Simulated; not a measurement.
Excited configurations of Po LXIX: one electron is placed in a higher orbital outside [Ne] 3s2 3p3. The ground configuration is [Ne] 3s2 3p4. Method: Dirac Kohn-Sham, PBE, spin-unpolarised, spherical densities, finite nucleus; open shells are shared between the two j in proportion to 2j + 1; Fermi nuclear charge, rms radius 5.5628 fm; computed with a radial shooting solver on a logarithmic mesh with Libxc functionals. Excitation = E - E(ground); binding = E(ion) - E, where the ion is the core of charge +69; n* = 69/sqrt(2 binding) in atomic units. These energies are relativistic, and a one-electron ion of charge +69 with no core already has n* below n in this formula (Dirac formula, point nucleus, mean over j: 4d 3.973, 4f 3.987, 5s 4.883, 5p 4.931, 5f 4.983, 6p 5.927, 6f 5.979, 7s 6.878, 7f 6.977). Eigenvalue and <r> are those of j = l + 1/2.

\begin{tabular}{lrrrrr}
outer orbital & excitation (eV) & binding (eV) & n* & eigenvalue (eV) & <r> (bohr) \\ \hline
4d & 4063.1 & 4274.0 & 3.893 & -4209.4 & 0.2877 \\
4f & 4192.8 & 4144.4 & 3.953 & -4087.6 & 0.2525 \\
5s & 5374.2 & 2962.9 & 4.676 & -2942.5 & 0.4749 \\
5p & 5507.0 & 2830.2 & 4.784 & -2766.6 & 0.4907 \\
5f & 5689.7 & 2647.5 & 4.946 & -2619.6 & 0.4453 \\
6p & 6398.8 & 1938.4 & 5.781 & -1900.8 & 0.7208 \\
6f & 6500.8 & 1836.3 & 5.939 & -1818.6 & 0.6804 \\
7s & 6880.2 & 1457.0 & 6.668 & -1447.5 & 0.9660 \\
7f & 6989.9 & 1347.3 & 6.934 & -1335.6 & 0.9593 \\
\end{tabular}

The Delta-SCF ionisation energy is 8337.2 eV (NIST Atomic Spectra Database: 8100 eV, theoretical). Self-interaction in the functional shifts the binding energies and quantum defects, so they are the method's values and not measured ones. Spin polarisation and multiplet splitting are left out, so open shells lie too high by an amount that depends on their filling. Sharing an open shell by 2j + 1 raises it above the true ground level by a part of the spin-orbit splitting, which enters the differences from NIST.

Beside tabulated values, note that spin-unpolarised runs miss the spin-polarisation part of the exchange energy of open shells.

Time and hardware: 11 timed runs behind this took 0.04 to 0.05 s of wall time each (median 0.05 s), on one thread (processor not recorded).
